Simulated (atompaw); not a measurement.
**Er PAW (atompaw): all-electron and pseudo phase curves**

atompaw 4.2.0.5 input, output lines left out:

```
Er 68
GGA-PBE scalarrelativistic loggrid 2001 logderivrange -7 5 301
6 6 5 4 0 0
6 0 0
6 1 0
5 2 0
4 3 12
0 0 0
c
c
c
c
v
v
c
c
c
v
v
c
c
v
v
3
2.50 2.35 2.20 2.15
n
n
y
2.6
n
y
1.45
n
custom rrkj gramschmidtortho besselshape
bessel
1.95
1.75
1.60
2.50
2.50
2.50
0.75
0.75
```

The phase is arctan(r·u′/u) with u = r·R(r), unwrapped; energies in Ry, scanned from -7 to 5 Ry. A pole is an energy at which the radial function vanishes at the test radius. The pseudo phase is shifted by a multiple of π to meet the all-electron one at the reference energy, and phase errors are pseudo minus all-electron; the curves can meet again beyond the range given. Levels narrower than the energy grid can be missing from the lists of poles.

| channel | radius (bohr) | reference energy (Ry) | poles, all-electron | poles, pseudo | unbroken range about the reference energy with phases within 0.05 rad | phase error 1 Ry above the reference energy (rad) |
| --- | --- | --- | --- | --- | --- | --- |
| s | 2.52 | -1.09 | -4.76, 3.10 | -4.76, 3.02 | the whole range | -0.002 |
| p | 2.52 | -0.76 | -2.67, 4.89 | -2.67 | the whole range | +0.004 |
| d | 2.52 | -0.99 | 0.23 | 0.23 | the whole range | +0.001 |
| f | 2.52 | -1.28 | -1.23, 3.77 | -1.23, 3.82 | the whole range | +0.001 |

Phases in the p channel:

```json
{"E (Ry)": "-7.00", "all-electron": "1.391", "pseudo": "1.392"}
{"E (Ry)": "-6.76", "all-electron": "1.386", "pseudo": "1.387"}
{"E (Ry)": "-6.52", "all-electron": "1.381", "pseudo": "1.381"}
{"E (Ry)": "-6.28", "all-electron": "1.375", "pseudo": "1.376"}
{"E (Ry)": "-6.04", "all-electron": "1.368", "pseudo": "1.369"}
{"E (Ry)": "-5.80", "all-electron": "1.361", "pseudo": "1.361"}
{"E (Ry)": "-5.56", "all-electron": "1.352", "pseudo": "1.353"}
{"E (Ry)": "-5.32", "all-electron": "1.342", "pseudo": "1.343"}
{"E (Ry)": "-5.08", "all-electron": "1.330", "pseudo": "1.331"}
{"E (Ry)": "-4.84", "all-electron": "1.316", "pseudo": "1.317"}
{"E (Ry)": "-4.60", "all-electron": "1.297", "pseudo": "1.298"}
{"E (Ry)": "-4.36", "all-electron": "1.273", "pseudo": "1.274"}
{"E (Ry)": "-4.12", "all-electron": "1.238", "pseudo": "1.239"}
{"E (Ry)": "-3.88", "all-electron": "1.182", "pseudo": "1.183"}
{"E (Ry)": "-3.64", "all-electron": "1.073", "pseudo": "1.075"}
{"E (Ry)": "-3.40", "all-electron": "0.757", "pseudo": "0.759"}
{"E (Ry)": "-3.16", "all-electron": "-0.595", "pseudo": "-0.594"}
{"E (Ry)": "-2.92", "all-electron": "-1.378", "pseudo": "-1.378"}
{"E (Ry)": "-2.68", "all-electron": "-1.568", "pseudo": "-1.568"}
{"E (Ry)": "-2.44", "all-electron": "-1.652", "pseudo": "-1.652"}
{"E (Ry)": "-2.20", "all-electron": "-1.704", "pseudo": "-1.704"}
{"E (Ry)": "-1.96", "all-electron": "-1.743", "pseudo": "-1.743"}
{"E (Ry)": "-1.72", "all-electron": "-1.777", "pseudo": "-1.777"}
{"E (Ry)": "-1.48", "all-electron": "-1.809", "pseudo": "-1.809"}
{"E (Ry)": "-1.24", "all-electron": "-1.843", "pseudo": "-1.843"}
{"E (Ry)": "-1.00", "all-electron": "-1.881", "pseudo": "-1.881"}
{"E (Ry)": "-0.76", "all-electron": "-1.924", "pseudo": "-1.925"}
{"E (Ry)": "-0.52", "all-electron": "-1.979", "pseudo": "-1.979"}
{"E (Ry)": "-0.28", "all-electron": "-2.049", "pseudo": "-2.049"}
{"E (Ry)": "-0.04", "all-electron": "-2.146", "pseudo": "-2.144"}
{"E (Ry)": "0.20", "all-electron": "-2.286", "pseudo": "-2.282"}
{"E (Ry)": "0.44", "all-electron": "-2.501", "pseudo": "-2.491"}
{"E (Ry)": "0.68", "all-electron": "-2.831", "pseudo": "-2.810"}
{"E (Ry)": "0.92", "all-electron": "-3.271", "pseudo": "-3.234"}
{"E (Ry)": "1.16", "all-electron": "-3.692", "pseudo": "-3.651"}
{"E (Ry)": "1.40", "all-electron": "-3.992", "pseudo": "-3.955"}
{"E (Ry)": "1.64", "all-electron": "-4.185", "pseudo": "-4.153"}
{"E (Ry)": "1.88", "all-electron": "-4.311", "pseudo": "-4.284"}
{"E (Ry)": "2.12", "all-electron": "-4.399", "pseudo": "-4.374"}
{"E (Ry)": "2.36", "all-electron": "-4.463", "pseudo": "-4.439"}
{"E (Ry)": "2.60", "all-electron": "-4.511", "pseudo": "-4.489"}
{"E (Ry)": "2.84", "all-electron": "-4.549", "pseudo": "-4.527"}
{"E (Ry)": "3.08", "all-electron": "-4.580", "pseudo": "-4.558"}
{"E (Ry)": "3.32", "all-electron": "-4.605", "pseudo": "-4.584"}
{"E (Ry)": "3.56", "all-electron": "-4.627", "pseudo": "-4.606"}
{"E (Ry)": "3.80", "all-electron": "-4.646", "pseudo": "-4.624"}
{"E (Ry)": "4.04", "all-electron": "-4.663", "pseudo": "-4.640"}
{"E (Ry)": "4.28", "all-electron": "-4.679", "pseudo": "-4.655"}
{"E (Ry)": "4.52", "all-electron": "-4.692", "pseudo": "-4.667"}
{"E (Ry)": "4.76", "all-electron": "-4.705", "pseudo": "-4.679"}
{"E (Ry)": "5.00", "all-electron": "-4.718", "pseudo": "-4.689"}
```

The atompaw run behind this needed 33 s of wall time on one thread (processor not recorded).
